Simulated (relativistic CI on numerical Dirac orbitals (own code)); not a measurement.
## Line list: Electric-dipole lines, Db XLVII

Computed by Dirac-Coulomb-Breit CI, KLI orbitals optimised for each configuration, model QED, unscaled Slater integrals (own radial code, finite nucleus).

Configurations in the expansion (outside the closed core [Ar] 3d10): 4s2.4p6.4d10.4f13, 4s2.4p6.4d9.4f14, 4s2.4p6.4d10.4f12.5s, 4s2.4p6.4d10.4f11.5s2, 4s2.4p6.4d10.4f12.5p, 4s2.4p5.4d10.4f14, 4s2.4p6.4d10.4f11.5s.5p, 4s2.4p6.4d10.4f12.5d, 4s2.4p6.4d9.4f13.5s, 4s2.4p6.4d10.4f11.5p2, 4s2.4p6.4d10.4f11.5s.5d, 4s2.4p6.4d9.4f12.5s2, 4s.4p6.4d10.4f14, 4s2.4p6.4d8.4f14.5s, 4s2.4p6.4d10.4f12.5f, 4s2.4p6.4d10.4f11.5p.5d, 4s2.4p6.4d9.4f12.5s.5p, 4s2.4p6.4d9.4f13.5p, 4s2.4p6.4d8.4f14.5p, 4s2.4p6.4d10.4f12.6s, 4s2.4p6.4d10.4f12.5g, 4s2.4p6.4d10.4f11.5d2, 4s2.4p6.4d9.4f12.5p2, 4s2.4p6.4d8.4f13.5s2, 4s2.4p6.4d10.4f12.6p, 4s2.4p6.4d9.4f13.5d, 4s2.4p5.4d10.4f12.5s2, 4s2.4p6.4d8.4f14.5d, 4s2.4p5.4d10.4f13.5s, 4s2.4p6.4d10.4f12.6d, 4s2.4p5.4d9.4f14.5s, 4s2.4p6.4d10.4f12.7s, 4s2.4p6.4d9.4f13.6s, 4p6.4d10.4f14.5s. Levels of other configurations are missing.

```
λ vac (Å)                               Lower                               Upper   A (s⁻¹)  log gf  S velocity/length
   15.149       4s2.4p6.4d10.4f13 2F°_7/2 [1]   4s2.4p6.4d10.4f12.5d 2F_7/2 [218]  5.96e+12    0.21               0.96
   15.174       4s2.4p6.4d10.4f13 2F°_7/2 [1]   4s2.4p6.4d10.4f12.5d 2G_9/2 [210]  4.04e+12    0.14               0.96
   23.389       4s2.4p6.4d10.4f13 2F°_5/2 [2]        4s2.4p6.4d9.4f14 2D_3/2 [52]  5.36e+12    0.25               0.76
   26.172    4s2.4p6.4d10.4f12.5s 2H_11/2 [4]   4s2.4p6.4d9.4f13.5s 2G°_9/2 [219]  6.46e+12    0.82               0.90
   26.195    4s2.4p6.4d10.4f12.5s 4H_13/2 [3]  4s2.4p6.4d9.4f13.5s 4G°_11/2 [208]  6.29e+12    0.89               0.90
   26.252     4s2.4p6.4d10.4f12.5s 2F_7/2 [6]   4s2.4p6.4d9.4f13.5s 2D°_5/2 [220]  4.51e+12    0.45               0.92
   26.262     4s2.4p6.4d10.4f12.5s 4F_9/2 [5]   4s2.4p6.4d9.4f13.5s 4D°_7/2 [212]  4.18e+12    0.54               0.92
   26.674       4s2.4p6.4d10.4f13 2F°_7/2 [1]        4s2.4p6.4d9.4f14 2D_5/2 [34]  3.59e+12    0.36               0.74
   27.302     4s2.4p6.4d10.4f12.5s 4F_9/2 [5]   4s2.4p6.4d9.4f13.5s 4F°_9/2 [160]  2.60e+12    0.46               0.98
   27.361    4s2.4p6.4d10.4f12.5s 4H_13/2 [3]  4s2.4p6.4d9.4f13.5s 4H°_13/2 [156]  1.12e+12    0.25               0.97
   36.849  4s2.4p6.4d10.4f12.5p 4I°_11/2 [35]  4s2.4p6.4d10.4f12.5d 4K_13/2 [173]  2.99e+12    0.93               1.05
   36.892  4s2.4p6.4d10.4f12.5p 2I°_13/2 [28]  4s2.4p6.4d10.4f12.5d 2K_15/2 [136]  3.00e+12    0.99               1.05
   42.703   4s2.4p6.4d10.4f12.5s 2I_13/2 [18]  4s2.4p6.4d10.4f12.5p 2I°_13/2 [86]  1.18e+12    0.65               0.96
   42.850    4s2.4p6.4d10.4f12.5s 4H_13/2 [3]  4s2.4p6.4d10.4f12.5p 4H°_13/2 [58]  1.12e+12    0.64               0.96
   42.879    4s2.4p6.4d10.4f12.5s 2H_11/2 [4]  4s2.4p6.4d10.4f12.5p 4G°_11/2 [60]  5.99e+11    0.30               0.96
   42.912     4s2.4p6.4d10.4f12.5s 4F_9/2 [5]  4s2.4p6.4d10.4f12.5p 4G°_11/2 [60]  9.94e+11    0.52               1.03
   42.970     4s2.4p6.4d10.4f12.5s 2D_5/2 [7]   4s2.4p6.4d10.4f12.5p 2F°_7/2 [63]  1.62e+12    0.55               1.00
   43.146    4s2.4p6.4d10.4f12.5s 2H_11/2 [4]  4s2.4p6.4d10.4f12.5p 4H°_13/2 [58]  6.79e+11    0.42               1.03
   43.238     4s2.4p6.4d10.4f12.5s 4F_9/2 [5]   4s2.4p6.4d10.4f12.5p 2G°_9/2 [56]  9.34e+11    0.42               0.96
   43.292     4s2.4p6.4d10.4f12.5s 2F_7/2 [6]   4s2.4p6.4d10.4f12.5p 2D°_5/2 [59]  1.60e+12    0.43               0.92
   43.295    4s2.4p6.4d10.4f12.5s 2G_9/2 [13]  4s2.4p6.4d10.4f12.5p 2I°_11/2 [72]  1.32e+12    0.65               1.04
   43.378     4s2.4p6.4d10.4f12.5s 2F_7/2 [6]   4s2.4p6.4d10.4f12.5p 2F°_7/2 [57]  1.12e+12    0.40               0.96
   43.407    4s2.4p6.4d10.4f12.5s 2H_9/2 [23]  4s2.4p6.4d10.4f12.5p 2I°_11/2 [90]  1.77e+12    0.78               1.04
   43.429    4s2.4p6.4d10.4f12.5s 4H_13/2 [3]  4s2.4p6.4d10.4f12.5p 4I°_15/2 [53]  1.78e+12    0.91               1.06
   43.440   4s2.4p6.4d10.4f12.5s 4H_11/2 [11]  4s2.4p6.4d10.4f12.5p 4I°_13/2 [67]  1.77e+12    0.85               1.05
   43.514    4s2.4p6.4d10.4f12.5s 2H_11/2 [4]  4s2.4p6.4d10.4f12.5p 4G°_11/2 [55]  6.90e+11    0.37               0.97
   43.547    4s2.4p6.4d10.4f12.5s 2H_11/2 [4]   4s2.4p6.4d10.4f12.5p 2G°_9/2 [54]  1.50e+12    0.63               0.90
   43.548     4s2.4p6.4d10.4f12.5s 4F_9/2 [5]  4s2.4p6.4d10.4f12.5p 4G°_11/2 [55]  8.04e+11    0.44               1.03
   43.584    4s2.4p6.4d10.4f12.5s 4H_9/2 [10]   4s2.4p6.4d10.4f12.5p 4G°_7/2 [66]  1.30e+12    0.47               0.90
   43.624   4s2.4p6.4d10.4f12.5s 2I_13/2 [18]  4s2.4p6.4d10.4f12.5p 2K°_15/2 [80]  1.76e+12    0.90               1.07
```

Terms are leading LS components. Brackets give the number of a level in order of energy, since labels repeat. The list gives strong lines, with weight on those to low levels, among the lowest 400 of 9997 levels, so that lines to higher ones, which can be the strongest, are missing. Levels whose partners in the same complex of configurations lie outside the list can be far off, and so can their lines. Rates are taken at the computed energies, electric ones in the length gauge. A velocity-to-length ratio far from 1 marks an uncertain rate.

At this charge energies of transitions that change n are usually good to better than 1 %, and those within a shell (Δn = 0) to a few per cent.

Q: From the table, what is the radiative lifetime of 4s2.4p6.4d10.4f12.5p 4H°_13/2?

A: The listed rates from this level add up to about 1.80e+12 s⁻¹, 100 % of its decay; with all channels τ = 5.54e-13 s.

LS names give the leading component of a level, which can be under half, so a name can repeat, a term be missing and a line seem to break the LS rules.

Time and hardware: the calculation behind this needed 13 s of wall time on one thread (processor not recorded).
